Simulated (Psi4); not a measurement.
Someone meant to run SCAN/6-31G** (Psi4) on ClK, singlet, geometry from GFN2-xTB (such geometries of metal compounds can be far from the true shape).

Psi4 was given this input:
```
memory 2 GB

molecule mol {
0 1
K    -0.00000000   -0.00000000   -1.21784993
Cl    0.00000000    0.00000000    1.36112639
Cl    0.00000000    0.00000000    1.36112639
}

set {
  basis 6-31g**
  reference rks
}

energy('scan')
print_variables()
```

The log (banner, timings and long lists left out):

```
Traceback (most recent call last):
  File "psi4", line 375, in <module>
  File "<string>", line 15, in <module>
  File "site-packages/psi4/driver/molutil.py", line 285, in geometry
  File "site-packages/qcelemental/molparse/from_string.py", line 277, in from_string
  File "site-packages/qcelemental/molparse/from_arrays.py", line 97, in from_input_arrays
  File "site-packages/qcelemental/molparse/from_arrays.py", line 352, in from_arrays
  File "site-packages/qcelemental/molparse/from_arrays.py", line 612, in validate_and_fill_geometry

qcelemental.exceptions.ValidationError: Following atoms are too close: [(1, np.int64(2), np.float64(0.0))]

Printing out the relevant lines from the Psithon --> Python processed input file:
    from psi4.driver.wrapper_database import database, db, DB_RGT, DB_RXN
    from psi4.driver.wrapper_autofrag import auto_fragments
    psi4_io = core.IOManager.shared_object()
    core.set_memory_bytes(2000000000)

--> mol = geometry("""
    0 1
    K    -0.00000000   -0.00000000   -1.21784993
    Cl    0.00000000    0.00000000    1.36112639
    Cl    0.00000000    0.00000000    1.36112639
    ""","mol")

!---------------------------------------------------------------------!
!                                                                     !
!  Following atoms are too close: [(1, np.int64(2), np.float64(0.0))] !
!                                                                     !
!---------------------------------------------------------------------!
```

What went wrong, and how is it mended?

The line of atom 2 was pasted twice. The program stops before any SCF cycle: `qcelemental.exceptions.ValidationError: Following atoms are too close: [(1, np.int64(2), np.float64(0.0))]`. Mend: delete the second copy.
```diff
 0 1
-K    -0.00000000   -0.00000000   -1.21784993
-Cl    0.00000000    0.00000000    1.36112639
-Cl    0.00000000    0.00000000    1.36112639
+K    -0.000000   -0.000000   -1.217850
+Cl    0.000000    0.000000    1.361126
 }
```
The mended run converges to -1060.26556 Eh.
